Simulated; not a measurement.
Q: Es+, 98 electrons, occupied as [Rn] 5f11 7s1 (the NIST ground configuration). Calculated with a radial shooting solver on a logarithmic mesh with Libxc functionals: Dirac Kohn-Sham, PBE, spin-unpolarised, spherical densities, point nucleus; open shells fill j = l - 1/2 first.

Spin-orbit splittings of the eigenvalues, e(l+1/2) - e(l-1/2), with zeta = 2 splitting/(2l+1) and mean radii in bohr:

| shell | occ. | splitting (eV) | zeta (eV) | <r> j=l-1/2 | <r> j=l+1/2 |
|---|---|---|---|---|---|
| 2p | 6 | 5558 | 3705 | 0.04023 | 0.05148 |
| 3p | 6 | 1305 | 870.2 | 0.1228 | 0.1430 |
| 3d | 10 | 252.3 | 100.9 | 0.1227 | 0.1285 |
| 4p | 6 | ? | ? | 0.2808 | 0.3193 |
| 4d | 10 | 62.85 | 25.14 | 0.3133 | 0.3243 |
| 4f | 14 | 17.34 | 4.954 | 0.3076 | 0.3129 |
| 5p | 6 | 90.42 | 60.28 | 0.5964 | 0.6776 |
| 5d | 10 | 13.37 | 5.349 | 0.7430 | 0.7710 |
| 5f | 11 | 1.777 | 0.5078 | 1.137 | 1.185 |
| 6p | 6 | 13.75 | 9.166 | 1.431 | 1.713 |

Estimate the 4p splitting.

A: 352.7 eV (zeta = 235.2 eV).

Cost: the calculation behind this took 0.3 s of wall time on one thread (processor not recorded).
